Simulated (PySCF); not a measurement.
## `C=C1[C@@H](Cl)CO[C@@H]1F`, C$_{5}$H$_{6}$ClFO

Geometry:
```
atom   x (Å)   y (Å)   z (Å)
  C1   1.975  -0.128   0.410
  C2   0.696  -0.092   0.087
  C3  -0.277   1.028   0.303
 Cl4   0.118   2.389  -0.805
  C5  -1.616   0.387  -0.069
  O6  -1.297  -0.679  -0.954
  C7  -0.090  -1.204  -0.574
  F8  -0.283  -2.220   0.365
  H9   2.453   0.705   0.895
 H10   2.581  -0.991   0.199
 H11  -0.258   1.443   1.310
 H12  -2.101  -0.007   0.833
 H13  -2.297   1.057  -0.592
 H14   0.397  -1.687  -1.428
```

Method used: PySCF, TDDFT CAM-B3LYP/def2-SVPD circular dichroism and optical rotation, one conformer, gas phase. Geometry: GFN2-xTB.

Task: What are the CIP labels of the stereocentres?

Result: C3 R, C7 R.

Task: List the lowest 8 singlet excitations with oscillator and rotatory strengths.

Result: Rotatory strengths R in 10⁻⁴⁰ esu² cm², velocity form and length form (origin at the centre of mass); f in length form.
```csv
state,E (eV),λ (nm),f,R (velocity),R (length),main
1,6.18,200,0.043,+37.5,+37.6,"HOMO→LUMO 0.52, HOMO−1→LUMO 0.31"
2,6.52,190,0.003,+6.5,+6.1,"HOMO−2→LUMO 0.76, HOMO−1→LUMO 0.14"
3,6.72,185,0.220,+21.9,+22.0,"HOMO−1→LUMO 0.45, HOMO→LUMO 0.42"
4,7.22,172,0.010,-2.6,-2.9,"HOMO−3→LUMO 0.69, HOMO−4→LUMO 0.18"
5,7.48,166,0.034,+32.2,+33.3,"HOMO−4→LUMO 0.53, HOMO−3→LUMO 0.18"
6,7.83,158,0.026,-7.7,-7.7,"HOMO→LUMO+1 0.78, HOMO→LUMO+3 0.10"
7,8.09,153,0.018,-7.1,-6.4,"HOMO→LUMO+2 0.46, HOMO−4→LUMO 0.13"
8,8.24,150,0.005,+4.5,+5.0,"HOMO−2→LUMO+2 0.24, HOMO−1→LUMO+1 0.20"
```

Among the states computed, the strongest CD band (largest |R|) is state 1. The largest dissymmetry factor in size, g = 4R/(D+G), with D and G the electric and magnetic dipole strengths, is +0.023 for state 2 (velocity form, f = 0.003), among bands with |R| over 0.5. The mirror image has the same energies and oscillator strengths and all R with the opposite sign.

A run of the PySCF calculation behind this (14 atoms in its input) took 91 s (wall time) on one thread of Arm Neoverse V1, with a peak memory of 1 GiB. The host was shared with other jobs.
